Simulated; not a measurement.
Results of a calculation; reference values are marked as such.
All-electron atom: neutral fermium in [Rn] 5f12 7s2 (the NIST ground configuration).

Level of theory: scalar-relativistic Kohn-Sham, BLYP, spin-unpolarised, spherical densities, finite nucleus; Fermi nuclear charge, rms radius 5.89 fm (estimated from 0.836 A^(1/3) + 0.57 fm) (a radial shooting solver on a logarithmic mesh with Libxc functionals).

Energy parts (eV):
total: -944074.99
kinetic: 1153486.39
electron-nucleus: -2429883.21
Hartree: 347334.92
exchange-correlation: -15013.09

Orbitals (lengths in bohr, moments of r in powers of bohr; <r^-3> diverges for s and p1/2):
| orbital | occ. | eigenvalue (eV) | <r> | <r^4> | <r^2> | <r^-3> |
|---|---|---|---|---|---|---|
| 1s | 2 | -142570.1 | 0.01200 | 1.239e-07 | 0.0002050 | - |
| 2s | 2 | -27550.27 | 0.05032 | 0.00001623 | 0.003026 | - |
| 2p | 6 | -22148.41 | 0.04811 | 0.00001624 | 0.002844 | 68340 |
| 3s | 2 | -7135.410 | 0.1301 | 0.0005708 | 0.01943 | - |
| 3p | 6 | -5663.956 | 0.1364 | 0.0007307 | 0.02161 | 17140 |
| 3d | 10 | -4546.862 | 0.1246 | 0.0005717 | 0.01814 | 1751 |
| 4s | 2 | -1901.264 | 0.2794 | 0.01106 | 0.08808 | - |
| 4p | 6 | -1422.271 | 0.3047 | 0.01610 | 0.1054 | 4708 |
| 4d | 10 | -996.7245 | 0.3149 | 0.01977 | 0.1139 | 445.5 |
| 4f | 14 | -566.3021 | 0.3047 | 0.02008 | 0.1078 | 102.8 |
| 5s | 2 | -435.6848 | 0.5667 | 0.1797 | 0.3589 | - |
| 5p | 6 | -281.9533 | 0.6431 | 0.3063 | 0.4642 | 1217 |
| 5d | 10 | -136.2859 | 0.7431 | 0.5918 | 0.6272 | 96.64 |
| 5f | 12 | -4.7587 | 1.126 | 6.790 | 1.603 | 11.30 |
| 6s | 2 | -59.5887 | 1.253 | 4.482 | 1.757 | - |
| 6p | 6 | -24.7243 | 1.613 | 13.53 | 2.947 | 174.6 |
| 7s | 2 | -3.9638 | 3.846 | 468.7 | 16.92 | - |

The highest occupied level is 7s at -3.964 eV. For comparison, the ionisation energy in NIST's Atomic Spectra Database is 6.5 eV (semi-empirical). In exact Kohn-Sham theory the highest level is minus the ionisation energy, but local and semilocal functionals leave it too shallow, through self-interaction and a potential that decays too fast; potentials with the right tail come closer. The electron density at the nucleus is 1.369e+07 e/bohr^3 (large components only). Summed over all electrons, <r^2> = 87.87 bohr^2, which gives a Langevin (diamagnetic) susceptibility term of -69.6 x 10^-6 cm^3/mol.

Beside tabulated values, note that spin-unpolarised runs miss the spin-polarisation part of the exchange energy of open shells, and scalar-relativistic runs lack spin-orbit coupling.

Time and hardware: the calculation behind this took 0.15 s on one thread (processor not recorded).
